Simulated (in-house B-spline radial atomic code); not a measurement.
Inner levels of plutonium as electrons are removed. A shift is the extra binding of the orbital against the neutral atom ([Rn] 5f6 7s2). Computed with an all-electron radial atomic-structure program (B-spline basis): non-relativistic Hartree-Fock, average of the configuration, point nuclei.

This level leaves out relativity, spin-orbit splitting included, which matters for heavy ions.

| ion | configuration | shift of 3s (eV) | shift of 1s (eV) | shift of 2p (eV) | radius of 3s (bohr) | radius of 1s (bohr) | radius of 2p (bohr) | Σ<r²> (bohr²) |
| --- | --- | --- | --- | --- | --- | --- | --- | --- |
| Pu74+ | [Ar] 3d2 | 5084.53 | 6045.61 | 5878.12 | 0.1575 | 0.016082 | 0.05617 | 0.27974 |
| Pu75+ | [Ar] 3d1 | 5244.8 | 6284.79 | 6105.14 | 0.1569 | 0.016082 | 0.056118 | 0.25914 |
| Pu76+ | [Ne] 3s2 3p6 | 5406.12 | 6526.26 | 6334.1 | 0.1563 | 0.016082 | 0.056066 | 0.23897 |
| Pu77+ | [Ne] 3s2 3p5 | 5548.18 | 6764.53 | 6541.72 | 0.15586 | 0.01608 | 0.056059 | 0.21276 |
| Pu78+ | [Ne] 3s2 3p4 | 5690.95 | 7004.56 | 6750.65 | 0.15543 | 0.016079 | 0.056014 | 0.18691 |
| Pu79+ | [Ne] 3s2 3p3 | ? | ? | ? | ? | ? | ? | ? |
| Pu80+ | [Ne] 3s2 3p2 | ? | ? | ? | ? | ? | ? | ? |
| Pu81+ | [Ne] 3s2 3p1 | 6123.55 | 7735.07 | 7385.27 | 0.15413 | 0.016074 | 0.055878 | 0.1115 |
| Pu82+ | [Ne] 3s2 | ? | ? | ? | ? | ? | ? | ? |
| Pu83+ | [Ne] 3s1 | 6427.92 | 8209.79 | 7801.89 | 0.15323 | 0.016072 | 0.055795 | 0.06006 |

(1) Fill in the row of Pu79+.

(2) Fill in the row of Pu80+.

(3) Fill in the row of Pu82+.

## Answers

(1) shift of 3s (eV): 5834.43; shift of 1s (eV): 7246.32; shift of 2p (eV): 6960.89; radius of 3s (bohr): 0.15499; radius of 1s (bohr): 0.016077; radius of 2p (bohr): 0.055969; Σ<r²> (bohr²): 0.16142.

(2) shift of 3s (eV): 5978.63; shift of 1s (eV): 7489.83; shift of 2p (eV): 7172.43; radius of 3s (bohr): 0.15456; radius of 1s (bohr): 0.016075; radius of 2p (bohr): 0.055924; Σ<r²> (bohr²): 0.13629.

(3) shift of 3s (eV): 6269.19; shift of 1s (eV): 7982.06; shift of 2p (eV): 7599.41; radius of 3s (bohr): 0.15371; radius of 1s (bohr): 0.016072; radius of 2p (bohr): 0.055832; Σ<r²> (bohr²): 0.08706.

Time and hardware: 11 timed runs behind this needed 0.02 to 0.13 s of wall time each (median 0.04 s), on one thread (processor not recorded).
